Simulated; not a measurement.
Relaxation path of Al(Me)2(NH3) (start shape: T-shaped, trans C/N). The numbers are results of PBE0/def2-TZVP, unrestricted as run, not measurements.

```xyz
13

Al    -0.7141     0.0013    -0.0436
C      1.3296     0.0013    -0.0436
H      1.7421    -0.9163     0.3915
H      1.7270     0.8198     0.5637
H      1.8007     0.1101    -1.0289
C     -0.7141     0.0013    -2.0851
H     -0.9727    -0.9612    -2.5424
H      0.2473     0.3034    -2.5212
H     -1.4458     0.7191    -2.4694
N     -0.7141     0.0013     2.1787
H     -1.6525    -0.3208     2.3969
H     -0.5768     0.9006     2.6271
H     -0.0566    -0.6599     2.5762
```
Charge 0, spin multiplicity 2.

Energy above the end point at the optimiser's evaluations (trial steps that it rejected included):

```
evaluation | kcal/mol
        1 | ############################## 33.31
        3 | ###################### 24.12
        6 | #################### 21.86
        8 | ################## 19.76
       10 | ############## 15.85
       13 | ####### 7.60
       15 | ### 2.95
       18 |  0.47
       20 |  0.04
       22 |  0.04
       25 |  0.00
       27 |  0.00
```

Distances along the way (Å):

```json
[
 {"evaluation": "1", "Al1–N10": "2.22", "Al1–C2": "2.04", "Al1–C6": "2.04"},
 {"evaluation": "6", "Al1–N10": "3.00", "Al1–C2": "1.97", "Al1–C6": "1.99"},
 {"evaluation": "11", "Al1–N10": "2.60", "Al1–C2": "1.98", "Al1–C6": "1.99"},
 {"evaluation": "16", "Al1–N10": "2.08", "Al1–C2": "1.99", "Al1–C6": "1.98"},
 {"evaluation": "21", "Al1–N10": "2.10", "Al1–C2": "1.99", "Al1–C6": "1.99"},
 {"evaluation": "27", "Al1–N10": "2.09", "Al1–C2": "1.99", "Al1–C6": "1.99"}
]
```

Outcome: the intended bonds are there, in a shape that is pyramidal, angles summing to 315°; minimum (Cs). <S²> = 0.75.
